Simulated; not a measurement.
Stretching the O4–H5 bond in GaH5O2 (SMILES O.[OH][GaH2]) (multiplicity 1 held, fragments rigid). Energies count from the point at 0.961 Å.
Geometry at that point (charge 0, multiplicity 1):
```xyz
8

Ga     0.4684    -0.2602    -0.1640
H      0.8584    -1.5572     0.6207
H      1.4224     0.7688    -0.8582
O     -1.2645    -0.2066    -0.8197
H     -1.7315    -1.0457    -0.7851
O     -0.4406     1.0721     1.3246
H     -1.2664     0.9820     0.8045
H     -0.1617     1.9942     1.2641
```

Restricted levels (R-, RO-) in cc, def2 and unpolarised 6-31G sets keep to the state of the molecule at rest. Active spaces are followed from a long bond inwards. Curves can end on different states.

Frozen-core correlation. Filled d and f shells under p-block atoms count as core.

The values were computed with an electronic-structure code. Each number belongs to the level named beside it.

R-PBE/cc-pVTZ gives 615.7 kJ/mol for the energy at R = 3.075 Å.

Where do these levels fall relative to PBE: R-r2SCAN/cc-pVTZ, R-B3LYP/cc-pVTZ, R-wB97X-V/cc-pVTZ, R-MP2/cc-pVTZ, R-CCSD(T)/cc-pVTZ, SC-NEVPT2 on CASSCF(4,3)/cc-pVTZ, FIC-MRCISD+Q on CASSCF(4,3)/cc-pVTZ.

R-r2SCAN/cc-pVTZ 49.3; R-B3LYP/cc-pVTZ 64.8; R-wB97X-V/cc-pVTZ 169.5; R-MP2/cc-pVTZ 3.3; R-CCSD(T)/cc-pVTZ -152.4; SC-NEVPT2 on CASSCF(4,3)/cc-pVTZ -94.6; FIC-MRCISD+Q on CASSCF(4,3)/cc-pVTZ -115.5 kJ/mol. 4 of 7 lie above PBE; the widest gap is to R-wB97X-V/cc-pVTZ. Restricted CCSD(T) breaks down on a bond stretched this far, where its curve can turn over: its value here, below both multireference levels, is a failure of the method and not the bond's true energy.

Doubts at one or more of the structures used: a restricted determinant that unrestricted orbitals would lower (R-PBE/cc-pVTZ, R-r2SCAN/cc-pVTZ, R-B3LYP/cc-pVTZ, R-wB97X-V/cc-pVTZ, R-MP2/cc-pVTZ, R-CCSD(T)/cc-pVTZ); other coupled-cluster roots lie near (R-CCSD(T)/cc-pVTZ); active orbitals that take no part (SC-NEVPT2 on CASSCF(4,3)/cc-pVTZ, FIC-MRCISD+Q on CASSCF(4,3)/cc-pVTZ).
